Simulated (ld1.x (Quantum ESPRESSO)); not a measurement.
## PBE RRKJ dataset for Li, scalar-relativistic all-electron reference.

The input file (ld1.x (Quantum ESPRESSO) 7.5):

```
&input
   title='Li', zed=3., rel=1, dft='PBE', iswitch=3,
   config='[He] 2s0.75 2p0',
   nld=2, rlderiv=4.55, eminld=-2.0, emaxld=5.0, deld=0.02
 /
 &inputp
   pseudotype=2, tm=.false., lloc=1,
   nlcc=.false.,
   file_pseudopw='Li.UPF', file_wfcaegen='ae.wfc', file_wfcncgen='nc.wfc', file_beta='beta', file_chi='chi'
 /
2
2S  1  0   0.75   0.00  2.60  2.60  0.0
2P  2  1   0.00   0.00  4.20  4.20  0.0
 &test
   configts(1)='2s0.75 2p0'
 /
```

Command:

```bash
ld1.x < Li.in > Li.out
```

The program printed (shortened: banner, matrices, multipoles, cross overlaps and the repeated all-electron block are left out):

```
[... start of the log left out ...]
     1 0     1S 1( 2.00)        -3.9472        -1.9736       -53.7046
     2 0     2S 1( 0.75)        -0.3007        -0.1504        -4.0914
     2 1     2P 1( 0.00)        -0.1604        -0.0802        -2.1825

     final scf error:  9.5E-15 reached in  30 iterations

     Etot =     -14.840640 Ry,      -7.420320 Ha,    -201.917190 eV

     Ekin =      14.749611 Ry,       7.374806 Ha,     200.678681 eV
     Encl =     -33.775585 Ry,     -16.887793 Ha,    -459.540250 eV
     Eh   =       7.695870 Ry,       3.847935 Ha,     104.707645 eV
     Exc  =      -3.510535 Ry,      -1.755268 Ha,     -47.763266 eV

     normalization and overlap integrals

     s(1S/1S) =  1.000000  <r> =   0.5816  <r2> =    0.4651  r(max) =   0.3593
     s(2S/2S) =  1.000000  <r> =   3.7078  <r2> =   16.2851  r(max) =   3.0083
     s(2P/2P) =  1.000000  <r> =   4.4632  <r2> =   24.3416  r(max) =   3.4952

     ------------------------ End of All-electron run ------------------------

     --------------------- Generating NC pseudopotential ---------------------

      Generating local pot.: lloc=1, matching radius rcloc =   4.2000
     Message from routine compute phi:
     negative determinant

      ld=   0.147709 f2ae  0.202916 faenor  0.248724
           0        1018        1017   99.622466989020197

 %%%%%%%%%%%%%%%%%%%%%%%%%%%%%%%%%%%%%%%%%%%%%%%%%%%%%%%%%%%%%%%%%%%%%%%%%%%%%%
     Error in routine compute_chi (1):
     n is too large
 %%%%%%%%%%%%%%%%%%%%%%%%%%%%%%%%%%%%%%%%%%%%%%%%%%%%%%%%%%%%%%%%%%%%%%%%%%%%%%

     stopping ...
```

The run stopped because the Bessel-function wave could not be built (negative determinant in compute_phi), and the routine for χ then failed on it.

The run took about 0.06 s on one core of a shared server CPU.
